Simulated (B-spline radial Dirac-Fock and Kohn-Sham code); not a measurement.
## Core-level shifts of protactinium with charge state

Calculated with an atomic code on a B-spline grid, using ΔSCF Dirac-Fock with Breit, self-energy and vacuum polarisation, finite nucleus, configuration average. Each ion is free and in its tabulated ground configuration. Electron correlation is not included.

Reference: Pa, [Rn] 5f2 6d1 7s2, with K (1s) 112598.4 eV, N5 (4d5/2) 716.5 eV, O2 (5p1/2) 253.0 eV, O5 (5d5/2) 98.05 eV, P1 (6s) 53.04 eV, Kα1 (K-L3) 95863.1 eV, Kβ1 (K-M3) 108412.9 eV, Lα1 (L3-M5) 13287.3 eV. Shifts from it, in eV (a dash: the subshell is empty, belongs to an open shell averaged over j, or its hole state is left out as unreliable):

```
 ion           configuration  K (1s)  N5 (4d5/2)  O2 (5p1/2)  O5 (5d5/2)  P1 (6s)    Kα1    Kβ1    Lα1
 Pa⁺            [Rn] 5f2 7s2    +8.2        +8.2        +8.2        +8.2     +8.1  -0.06  -0.03  +0.03
Pa²⁺            [Rn] 5f2 6d1   +14.0       +13.9       +13.8       +13.8    +13.4  +0.06  +0.09  +0.02
Pa³⁺                [Rn] 5f2   +24.2       +24.0       +23.9       +23.8    +23.2  +0.01  +0.08  +0.07
Pa⁴⁺                [Rn] 5f1   +40.8       +41.2       +40.6       +39.6    +37.2  -0.42  -0.73  -0.27
Pa⁵⁺  [Xe] 4f14 5d10 6s2 6p6   +58.9       +60.0       +58.7       +56.7    +52.1  -0.89  -1.64  -0.66
Pa⁶⁺  [Xe] 4f14 5d10 6s2 6p5   +75.3       +75.9       +74.1       +71.9    +64.9  -0.64  -1.21  -0.52
Pa⁷⁺  [Xe] 4f14 5d10 6s2 6p4   +92.5       +92.3       +90.1       +87.5    +77.9  -0.33  -0.71  -0.37
Pa⁸⁺  [Xe] 4f14 5d10 6s2 6p3  +110.3      +109.4           –      +103.7    +91.3  -0.01  -0.16  -0.19
```

Over this range K (1s) moves by +110.3 eV and Kα1 by 0.0 eV: a line is a difference of two levels that shift in the same direction.
